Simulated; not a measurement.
The numbers below are computed, except where a source is named.
All-electron atom: neutral copernicium in [Rn] 5f14 6d10 7s1.5 7p0.5 (fractional occupations, a model configuration).

Code: a radial shooting solver on a logarithmic mesh with Libxc functionals. Model: scalar-relativistic Kohn-Sham, PBEsol, spin-polarised, spherical densities, finite nucleus; open shells are filled with parallel spins first (spin-orbit coupling, left out, can overturn this in heavy ions); Fermi nuclear charge, rms radius 6.07 fm (estimated from 0.836 A^(1/3) + 0.57 fm).

Energy parts (eV):
part                       energy
total                 -1276174.03
kinetic                1688358.44
electron-nucleus      -3401032.49
Hartree                 454797.09
exchange-correlation    -18297.07

Orbitals (lengths in bohr, moments of r in powers of bohr):
[
 {"orbital": "1s up", "occ.": "1", "eigenvalue (eV)": "-192088.4", "<r^4>": "6.229e-08", "<r>": "0.009812", "<1/r>": "187.0", "<r^2>": "0.0001407"},
 {"orbital": "1s down", "occ.": "1", "eigenvalue (eV)": "-192088.4", "<r^4>": "6.229e-08", "<r>": "0.009812", "<1/r>": "187.0", "<r^2>": "0.0001407"},
 {"orbital": "2s up", "occ.": "1", "eigenvalue (eV)": "-39098.34", "<r^4>": "7.579e-06", "<r>": "0.04120", "<1/r>": "44.16", "<r^2>": "0.002045"},
 {"orbital": "2s down", "occ.": "1", "eigenvalue (eV)": "-39098.33", "<r^4>": "7.579e-06", "<r>": "0.04120", "<1/r>": "44.16", "<r^2>": "0.002045"},
 {"orbital": "2p up", "occ.": "3", "eigenvalue (eV)": "-29385.56", "<r^4>": "9.216e-06", "<r>": "0.04156", "<1/r>": "31.37", "<r^2>": "0.002131"},
 {"orbital": "2p down", "occ.": "3", "eigenvalue (eV)": "-29385.55", "<r^4>": "9.216e-06", "<r>": "0.04156", "<1/r>": "31.37", "<r^2>": "0.002131"},
 {"orbital": "3s up", "occ.": "1", "eigenvalue (eV)": "-10472.36", "<r^4>": "0.0002702", "<r>": "0.1076", "<1/r>": "15.73", "<r^2>": "0.01332"},
 {"orbital": "3s down", "occ.": "1", "eigenvalue (eV)": "-10472.35", "<r^4>": "0.0002702", "<r>": "0.1076", "<1/r>": "15.73", "<r^2>": "0.01332"},
 {"orbital": "3p up", "occ.": "3", "eigenvalue (eV)": "-7881.299", "<r^4>": "0.0004017", "<r>": "0.1173", "<1/r>": "12.28", "<r^2>": "0.01601"},
 {"orbital": "3p down", "occ.": "3", "eigenvalue (eV)": "-7881.294", "<r^4>": "0.0004017", "<r>": "0.1173", "<1/r>": "12.28", "<r^2>": "0.01601"},
 {"orbital": "3d up", "occ.": "5", "eigenvalue (eV)": "-6305.667", "<r^4>": "0.0003246", "<r>": "0.1083", "<1/r>": "11.04", "<r^2>": "0.01369"},
 {"orbital": "3d down", "occ.": "5", "eigenvalue (eV)": "-6305.663", "<r^4>": "0.0003246", "<r>": "0.1083", "<1/r>": "11.04", "<r^2>": "0.01369"},
 {"orbital": "4s up", "occ.": "1", "eigenvalue (eV)": "-2984.941", "<r^4>": "0.005044", "<r>": "0.2295", "<1/r>": "6.874", "<r^2>": "0.05951"},
 {"orbital": "4s down", "occ.": "1", "eigenvalue (eV)": "-2984.935", "<r^4>": "0.005044", "<r>": "0.2295", "<1/r>": "6.874", "<r^2>": "0.05951"},
 {"orbital": "4p up", "occ.": "3", "eigenvalue (eV)": "-2146.590", "<r^4>": "0.008216", "<r>": "0.2578", "<1/r>": "5.580", "<r^2>": "0.07546"},
 {"orbital": "4p down", "occ.": "3", "eigenvalue (eV)": "-2146.582", "<r^4>": "0.008216", "<r>": "0.2578", "<1/r>": "5.580", "<r^2>": "0.07546"},
 {"orbital": "4d up", "occ.": "5", "eigenvalue (eV)": "-1547.311", "<r^4>": "0.01001", "<r>": "0.2663", "<1/r>": "4.989", "<r^2>": "0.08143"},
 {"orbital": "4d down", "occ.": "5", "eigenvalue (eV)": "-1547.304", "<r^4>": "0.01001", "<r>": "0.2663", "<1/r>": "4.989", "<r^2>": "0.08143"},
 {"orbital": "4f up", "occ.": "7", "eigenvalue (eV)": "-990.7061", "<r^4>": "0.009100", "<r>": "0.2528", "<1/r>": "4.628", "<r^2>": "0.07362"},
 {"orbital": "4f down", "occ.": "7", "eigenvalue (eV)": "-990.6991", "<r^4>": "0.009100", "<r>": "0.2528", "<1/r>": "4.628", "<r^2>": "0.07362"},
 {"orbital": "5s up", "occ.": "1", "eigenvalue (eV)": "-770.2032", "<r^4>": "0.07294", "<r>": "0.4530", "<1/r>": "3.257", "<r^2>": "0.2295"},
 {"orbital": "5s down", "occ.": "1", "eigenvalue (eV)": "-770.1942", "<r^4>": "0.07294", "<r>": "0.4530", "<1/r>": "3.257", "<r^2>": "0.2295"},
 {"orbital": "5p up", "occ.": "3", "eigenvalue (eV)": "-491.0798", "<r^4>": "0.1339", "<r>": "0.5246", "<1/r>": "2.659", "<r^2>": "0.3087"},
 {"orbital": "5p down", "occ.": "3", "eigenvalue (eV)": "-491.0689", "<r^4>": "0.1339", "<r>": "0.5246", "<1/r>": "2.659", "<r^2>": "0.3087"},
 {"orbital": "5d up", "occ.": "5", "eigenvalue (eV)": "-273.1022", "<r^4>": "0.2304", "<r>": "0.5921", "<1/r>": "2.269", "<r^2>": "0.3969"},
 {"orbital": "5d down", "occ.": "5", "eigenvalue (eV)": "-273.0867", "<r^4>": "0.2304", "<r>": "0.5921", "<1/r>": "2.269", "<r^2>": "0.3969"},
 {"orbital": "6s up", "occ.": "1", "eigenvalue (eV)": "-137.1589", "<r^4>": "1.285", "<r>": "0.9271", "<1/r>": "1.477", "<r^2>": "0.9574"},
 {"orbital": "6s down", "occ.": "1", "eigenvalue (eV)": "-137.1407", "<r^4>": "1.284", "<r>": "0.9271", "<1/r>": "1.477", "<r^2>": "0.9572"},
 {"orbital": "5f up", "occ.": "7", "eigenvalue (eV)": "-73.9330", "<r^4>": "0.5752", "<r>": "0.7096", "<1/r>": "1.828", "<r^2>": "0.5856"},
 {"orbital": "5f down", "occ.": "7", "eigenvalue (eV)": "-73.9144", "<r^4>": "0.5747", "<r>": "0.7095", "<1/r>": "1.829", "<r^2>": "0.5855"},
 {"orbital": "6p up", "occ.": "3", "eigenvalue (eV)": "-62.6414", "<r^4>": "3.392", "<r>": "1.166", "<1/r>": "1.129", "<r^2>": "1.524"},
 {"orbital": "6p down", "occ.": "3", "eigenvalue (eV)": "-62.6028", "<r^4>": "3.374", "<r>": "1.165", "<1/r>": "1.130", "<r^2>": "1.521"},
 {"orbital": "7s up", "occ.": "1", "eigenvalue (eV)": "-10.6361", "<r^4>": "70.48", "<r>": "2.427", "<1/r>": "0.5242", "<r^2>": "6.682"},
 {"orbital": "7s down", "occ.": "0.5", "eigenvalue (eV)": "-10.1418", "<r^4>": "69.37", "<r>": "2.416", "<1/r>": "0.5276", "<r^2>": "6.621"},
 {"orbital": "6d up", "occ.": "5", "eigenvalue (eV)": "-9.5476", "<r^4>": "23.11", "<r>": "1.742", "<1/r>": "0.7472", "<r^2>": "3.556"},
 {"orbital": "6d down", "occ.": "5", "eigenvalue (eV)": "-9.3072", "<r^4>": "22.13", "<r>": "1.728", "<1/r>": "0.7528", "<r^2>": "3.492"},
 {"orbital": "7p up", "occ.": "0.5", "eigenvalue (eV)": "-1.6773", "<r^4>": "1090", "<r>": "4.435", "<1/r>": "0.2873", "<r^2>": "23.53"}
]

The highest occupied level is 7p up at -1.677 eV. The density falls to 0.001 e/bohr^3 at r = 4.43 bohr.

Timing: the run behind this took 0.32 s of wall time on one thread (processor not recorded).
